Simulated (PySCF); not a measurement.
Two species compared at the same levels of theory.

First species: Cu(SMe2)(SiH3), C₂H₉CuSSi (singlet state).
SMILES: `C[S](C)->[Cu][SiH3]`

Second species: [Cu(C2H2)2]+, C4H4Cu (charge +1 and singlet state).
SMILES: `[CH]1#[CH]->[Cu+]<-12<-[CH]#[CH]->2`

Levels: wB97X-D/def2-SVPD for HOMO energy, LUMO energy, HOMO–LUMO gap and static isotropic polarisability; TDDFT wB97X-D/def2-SVPD for lowest singlet excitation; TDA wB97X-D/def2-SVPD for lowest triplet excitation (Tamm–Dancoff). Geometries: PBE0-D3(BJ)/def2-SVP. Each structure is a single optimised conformer of the isolated species, non-relativistic unless stated; the electronic structure was computed with PySCF and density fitting.

Values for the first species:

| Property | Result |
| --- | --- |
| HOMO energy | -7.75 eV |
| LUMO energy | 0.91 eV |
| HOMO–LUMO gap | 8.66 eV |
| Lowest singlet excitation | 4.68 eV |
| Lowest triplet excitation (Tamm–Dancoff) | 4.19 eV |
| Static isotropic polarisability | 108.4 au |

**Question.** Estimate the same properties for the second species, and the change in each.

**Answer.** 
| property | first | second | second less first |
| --- | --- | --- | --- |
| HOMO energy | -7.75 eV | -15.67 eV | -7.92 eV |
| LUMO energy | 0.91 eV | -4.39 eV | -5.30 eV |
| HOMO–LUMO gap | 8.66 eV | 11.28 eV | +2.62 eV |
| lowest singlet excitation | 4.68 eV | 5.44 eV | +0.76 eV |
| lowest triplet excitation (Tamm–Dancoff) | 4.19 eV | 5.16 eV | +0.97 eV |
| static isotropic polarisability | 108.4 au | 53.7 au | -54.7 au |

On the first: No computed singlet falls in the visible range (750 to 380 nm, 1.65 to 3.26 eV); S1 lies 1.42 eV above its blue end. The polarisability is 16.06 Å³ as a volume (1 au = 0.148185 Å³), or 1.35 au for each of the 80 electrons.

On the second: The 15 singlets span 5.44 to 7.44 eV, and their oscillator strengths add up to 0.38. S1 lies 5.84 eV below the HOMO–LUMO gap.

Run times: of two timed runs behind this (TDDFT wB97X-D/def2-SVPD; inputs of 9 to 14 atoms), the shorter took 75 s of wall time and the longer 1.8 min, on one thread of Arm Neoverse V1. The hosts were shared with other jobs, which can slow a run.
